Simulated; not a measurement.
Results of a calculation; reference values are marked as such.
Q: Species: Fm VIII. Configuration: [Xe] 4f14 5d10 5f8 6s1 6p6 (not the ground configuration). Level of theory: scalar-relativistic Kohn-Sham, LDA (Slater exchange, Perdew-Wang correlation), spin-polarised, spherical densities, finite nucleus; open shells are filled with parallel spins first (spin-orbit coupling, left out, can overturn this in heavy ions); Fermi nuclear charge, rms radius 5.89 fm (estimated from 0.836 A^(1/3) + 0.57 fm) (a radial shooting solver on a logarithmic mesh with Libxc functionals). Some entries of the table are withheld. Estimate them.

orbital,occ.,eigenvalue (eV),<1/r> (bohr^-1)
1s up,1,-142566.7,143.6
1s down,1,-142566.6,143.6
2s up,1,-27640.03,33.92
2s down,1,-27639.90,33.92
2p up,3,-22252.01,26.91
2p down,3,-22251.88,26.91
3s up,1,-7242.155,12.39
3s down,1,-7241.059,12.39
3p up,3,-5774.598,10.45
3p down,3,-5773.450,10.45
3d up,5,-4658.755,9.591
3d down,5,-4657.805,9.592
4s up,1,-2010.803,5.436
4s down,1,-2009.956,5.435
4p up,3,-1532.845,4.665
4p down,3,-1532.039,4.665
4d up,5,-1108.120,4.208
4d down,5,-1107.231,4.208
4f up,7,-678.5268,3.870
4f down,7,-677.3429,3.871
5s up,1,-547.3070,2.524
5s down,1,-543.9704,2.531
5p up,3,-392.9837,2.147
5p down,3,-388.9316,2.154
5d up,5,-246.2174,1.817
5d down,5,-241.6319,1.823
6s up,1,-159.4662,(1)
6s down,0,-155.2557,(2)
6p up,3,-117.1390,0.9404
6p down,3,-113.9652,0.9246
5f up,7,-109.2785,1.368
5f down,1,-104.5959,1.362

A: 
(1) 6s up <1/r> (bohr^-1): 1.142
(2) 6s down <1/r> (bohr^-1): 1.131

The run behind this needed 0.65 s (wall time) on one thread (processor not recorded).
